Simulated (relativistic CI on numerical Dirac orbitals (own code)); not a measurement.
**Charge states of berkelium**

These numbers are calculated, not measured: Dirac-Coulomb-Breit CI, orbitals from a KLI potential per configuration, model QED (radiative potential, 1s self-energy scaled to tabulated hydrogen-like ionisation energies), valence Slater integrals scaled by 0.9 (own radial code, finite nucleus).

Each species is treated in one configuration, given outside its closed core. Radial values are for the open shell of highest l, unscaled and averaged over j; ζ includes the Breit term. Labels give the leading LS character, summed over repeated terms.

| Ion | Configuration | Its lowest level | LS weight (%) | ζ (cm⁻¹) | F² (cm⁻¹) | F⁴ (cm⁻¹) | g_J | g√(J(J+1)) |
| --- | --- | --- | --- | --- | --- | --- | --- | --- |
| Bk⁵²⁺ | 4d9 | 2D_5/2 | 100 | 232300 |  |  | 1.192 | 3.53 |
| Bk⁵³⁺ | 4d8 | 3F_4 | 84 | 235300 | 341600 | 232600 | 1.201 | 5.37 |
| Bk⁵⁴⁺ | 4d7 | 4F_9/2 | 53 | 238200 | 343200 | 233800 | 1.207 | 6.01 |
| Bk⁵⁵⁺ | 4d6 | J = 4 (mixed) | 42 | 241200 | 344900 | 235000 | 1.215 | 5.43 |
| Bk⁵⁶⁺ | 4d5 | J = 5/2 (mixed) | 28 | 244200 | 346600 | 236200 | 1.230 | 3.64 |
| Bk⁵⁷⁺ | 4d4 | 3P_0 | 62 | 247300 | 348300 | 237300 |  | 0.00 |
| Bk⁵⁸⁺ | 4d3 | J = 3/2 (mixed) | 43 | 250300 | 350000 | 238500 | 0.755 | 1.46 |
| Bk⁵⁹⁺ | 4d2 | 3F_2 | 70 | 253400 | 351600 | 239700 | 0.775 | 1.90 |
| Bk⁶⁰⁺ | 4d | 2D_3/2 | 100 | 256500 |  |  | 0.790 | 1.53 |
| Bk⁶¹⁺ | 3d10.4s2.4p6 | 1S_0 | 100 |  |  |  |  | 0.00 |
| Bk⁶²⁺ | 3d10.4s2.4p5 | 2P°_3/2 | 100 | 2.195e+06 |  |  | 1.324 | 2.56 |
| Bk⁶³⁺ | 3d10.4s2.4p4 | 3P_2 | 68 | 2.215e+06 | 359200 |  | 1.328 | 3.25 |
| Bk⁶⁴⁺ | 3d10.4s2.4p3 | J = 3/2 (mixed) | 49 | 2.236e+06 | 360400 |  | 1.333 | 2.58 |
| Bk⁶⁵⁺ | 3d10.4s2.4p2 | 3P_0 | 68 | 2.257e+06 | 361600 |  |  | 0.00 |
| Bk⁶⁶⁺ | 3d10.4s2.4p | 2P°_1/2 | 100 | 2.278e+06 |  |  | 0.651 | 0.56 |
| Bk⁶⁷⁺ | 3d10.4s2 | 1S_0 | 100 |  |  |  |  | 0.00 |
| Bk⁶⁸⁺ | 3d10.4s | 2S_1/2 | 100 |  |  |  | 1.987 | 1.72 |
| Bk⁶⁹⁺ | 3d10 | 1S_0 | 100 |  |  |  |  | 0.00 |
| Bk⁷⁰⁺ | 3d9 | 2D_5/2 | 100 | 783400 |  |  | 1.179 | 3.49 |
| Bk⁷¹⁺ | 3d8 | 3F_4 | 83 | 794300 | 824900 | 532400 | 1.186 | 5.31 |
| Bk⁷²⁺ | 3d7 | 4F_9/2 | 52 | 805400 | 830100 | 536000 | 1.190 | 5.92 |
| Bk⁷³⁺ | 3d6 | J = 4 (mixed) | 43 | 816500 | 835400 | 539600 | 1.195 | 5.34 |
| Bk⁷⁴⁺ | 3d5 | J = 5/2 (mixed) | 29 | 827800 | 840700 | 543200 | 1.204 | 3.56 |
| Bk⁷⁵⁺ | 3d4 | 3P_0 | 62 | 839300 | 845900 | 546700 |  | 0.00 |

Time and hardware: 24 timed runs behind this took 0.08 to 0.13 s of wall time each (median 0.1 s), on one thread (processor not recorded).
